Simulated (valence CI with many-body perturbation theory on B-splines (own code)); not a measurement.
## Lv66+: E2, M1 decay

Method: configuration interaction combined with many-body perturbation theory (CI+MBPT): four valence electrons over a frozen Dirac-Fock core [Kr] 4d10, a basis of 8 s, 8 p, 9 d, 9 f, 6 g, 3 h, 2 i functions for each j, with the one-electron correlation potential Σ1 (screened to all orders), the two-electron term Σ2, the three-electron term Σ3, Breit, model QED; selected single and double excitations, second order for the rest (own B-spline code, finite nucleus).

The last digits are not significant, and no measured levels were compared; by estimate large intervals hold to a few tenths of a per cent, small ones and those within an open d or f shell to about a per cent. Only levels of the ground parity were solved; by the run's estimate the other parity begins above the list, which can be wrong where configurations are misplaced. The start configuration was taken from a lighter ion of the sequence.

Lines 1 to 50 of 120 in falling wavelength, among levels below 1198400 cm⁻¹, chosen from the decays that carry over 1 % of a level's rate. Wavelengths and rates use the calculated energies. Electric multipoles are in the length gauge, E1 and E2 with the static RPA response of the core. Weak lines are less certain than strong ones. Lines between different terms over intervals too small for the method are left out, as are lines whose strength nearly cancels. Branching is blank where the lifetime is uncertain.

Levels are named by their leading jj configuration (3d3/2^4 stands for four electrons in 3d with j = 3/2), which in mixed levels can hold well under half, so a name can repeat and another be missing. Letters in brackets count levels of one name in rising energy.

```csv
λ vac (Å),Upper,Lower,Type,A (s⁻¹),Branch %
28290,(4f5/2^3 4f7/2) J=8,(4f5/2^3 4f7/2) J=7,M1,2.80e-01,100.0
18960,(4f5/2^3 4f7/2) J=7,(4f5/2^3 4f7/2) J=6 [a],M1,1.63e+00,100.0
2720,(4f5/2^3 4f7/2) J=3 [c],(4f5/2^3 4f7/2) J=4 [c],M1,4.38e+02,1.8
1712,(4f5/2^3 4f7/2) J=6 [a],(4f5/2^3 4f7/2) J=5 [a],M1,2.85e+03,95.7
1612,(4f5/2^4) J=2,(4f5/2^4) J=4,E2,4.68e-02,100.0
1338,(4f5/2^3 4f7/2) J=2 [c],(4f5/2^3 4f7/2) J=1 [b],M1,4.43e+03,4.0
1286,(4f5/2^3 4f7/2) J=4 [b],(4f5/2^3 4f7/2) J=3 [b],M1,2.33e+03,3.2
1132,(4f5/2^3 4f7/2) J=5 [b],(4f5/2^3 4f7/2) J=4 [a],M1,2.81e+03,2.6
983.4,(4f5/2^3 4f7/2) J=6 [b],(4f5/2^3 4f7/2) J=5 [b],M1,1.22e+03,23.1
957.7,(4f5/2^3 4f7/2) J=3 [c],(4f5/2^3 4f7/2) J=4 [b],M1,1.77e+03,7.3
947.6,(4f5/2^3 4f7/2) J=4 [c],(4f5/2^3 4f7/2) J=5 [b],M1,3.18e+03,4.9
945.3,(4f5/2^3 4f7/2) J=5 [c],(4f5/2^3 4f7/2) J=4 [b],M1,3.29e+03,
820.8,(4f5/2^3 4f7/2) J=5 [b],(4f5/2^3 4f7/2) J=5 [a],M1,2.58e+03,2.4
702.0,(4f5/2^4) J=0,(4f5/2^4) J=2,E2,1.27e+01,100.0
696.0,(4f5/2^3 4f7/2) J=5 [c],(4f5/2^3 4f7/2) J=5 [b],M1,1.90e+03,
687.7,(4f5/2^3 4f7/2) J=4 [c],(4f5/2^3 4f7/2) J=3 [b],M1,2.11e+04,32.8
626.1,(4f5/2^3 4f7/2) J=4 [b],(4f5/2^3 4f7/2) J=5 [a],M1,1.27e+03,1.8
625.7,(4f5/2^3 4f7/2) J=6 [b],(4f5/2^3 4f7/2) J=7,M1,2.71e+03,51.5
607.1,(4f5/2^3 4f7/2) J=3 [c],(4f5/2^3 4f7/2) J=2 [b],M1,1.63e+03,6.7
605.7,(4f5/2^3 4f7/2) J=6 [b],(4f5/2^3 4f7/2) J=6 [a],M1,1.13e+03,21.4
596.0,(4f5/2^3 4f7/2) J=2 [c],(4f5/2^3 4f7/2) J=2 [b],M1,3.58e+03,3.2
548.9,(4f5/2^3 4f7/2) J=3 [c],(4f5/2^3 4f7/2) J=3 [b],M1,4.85e+03,19.8
522.4,(4f5/2^3 4f7/2) J=3 [c],(4f5/2^3 4f7/2) J=2 [a],M1,4.93e+03,20.2
515.8,(4f5/2^3 4f7/2) J=4 [c],(4f5/2^3 4f7/2) J=4 [a],M1,7.74e+03,12.0
514.1,(4f5/2^3 4f7/2) J=2 [c],(4f5/2^3 4f7/2) J=2 [a],M1,2.38e+03,2.1
509.3,(4f5/2^3 4f7/2) J=3 [c],(4f5/2^3 4f7/2) J=3 [a],M1,1.03e+03,4.2
501.4,(4f5/2^3 4f7/2) J=2 [c],(4f5/2^3 4f7/2) J=3 [a],M1,2.30e+03,2.1
482.9,(4f5/2^3 4f7/2) J=5 [c],(4f5/2^3 4f7/2) J=6 [a],M1,1.78e+03,
447.4,(4f5/2^3 4f7/2) J=6 [b],(4f5/2^3 4f7/2) J=5 [a],M1,1.93e+02,3.7
433.6,(4f5/2^3 4f7/2) J=3 [c],(4f5/2^3 4f7/2) J=4 [a],M1,8.37e+02,3.4
431.0,(4f5/2^3 4f7/2) J=5 [c],(4f5/2^3 4f7/2) J=4 [a],M1,3.20e+03,
376.7,(4f5/2^3 4f7/2) J=5 [c],(4f5/2^3 4f7/2) J=5 [a],M1,3.58e+03,
360.2,(4f5/2^2 4f7/2^2) J=3 [b],(4f5/2^3 4f7/2) J=3 [c],M1,4.19e+04,3.6
329.0,(4f5/2^2 4f7/2^2) J=4 [c],(4f5/2^3 4f7/2) J=4 [c],M1,1.20e+05,5.0
324.8,(4f5/2^2 4f7/2^2) J=5 [b],(4f5/2^3 4f7/2) J=6 [b],M1,2.73e+04,2.3
318.1,(4f5/2^2 4f7/2^2) J=3 [b],(4f5/2^3 4f7/2) J=4 [c],M1,6.65e+04,5.8
314.7,(4f5/2^2 4f7/2^2) J=7 [b],(4f5/2^3 4f7/2) J=6 [b],M1,1.05e+04,1.5
296.7,(4f5/2^2 4f7/2^2) J=0 [a],(4f5/2^3 4f7/2) J=1 [b],M1,1.21e+05,
283.1,(4f5/2^2 4f7/2^2) J=5 [a],(4f5/2^3 4f7/2) J=5 [b],M1,2.98e+05,12.1
279.1,(4f5/2^2 4f7/2^2) J=4 [b],(4f5/2^3 4f7/2) J=4 [b],M1,1.26e+05,7.6
277.1,(4f5/2^2 4f7/2^2) J=6 [a],(4f5/2^3 4f7/2) J=6 [a],M1,2.79e+05,8.5
269.1,(4f5/2^2 4f7/2^2) J=4 [c],(4f5/2^3 4f7/2) J=4 [b],M1,3.05e+04,1.3
266.1,(4f5/2^3 4f7/2) J=1 [b],(4f5/2^4) J=0,M1,1.24e+06,94.0
265.0,(4f5/2^3 4f7/2) J=1 [a],(4f5/2^4) J=2,M1,9.41e+05,100.0
261.8,(4f5/2^2 4f7/2^2) J=3 [b],(4f5/2^3 4f7/2) J=4 [b],M1,1.69e+05,14.7
258.7,(4f5/2^2 4f7/2^2) J=2 [a],(4f5/2^3 4f7/2) J=2 [b],M1,3.64e+04,1.4
257.8,(4f5/2^3 4f7/2) J=5 [a],(4f5/2^4) J=4,M1,1.87e+06,100.0
256.3,(4f5/2^2 4f7/2^2) J=7 [a],(4f5/2^3 4f7/2) J=7,M1,6.91e+05,39.7
255.5,(4f5/2^2 4f7/2^2) J=3 [a],(4f5/2^3 4f7/2) J=2 [b],M1,1.27e+05,5.2
254.1,(4f5/2^3 4f7/2) J=3 [a],(4f5/2^4) J=2,M1,3.42e+04,6.0
```

A run of the calculation behind this took 4.7 min on one thread of Intel Xeon Platinum 8375C (Ice Lake). The host was shared with other jobs, which can slow a run.
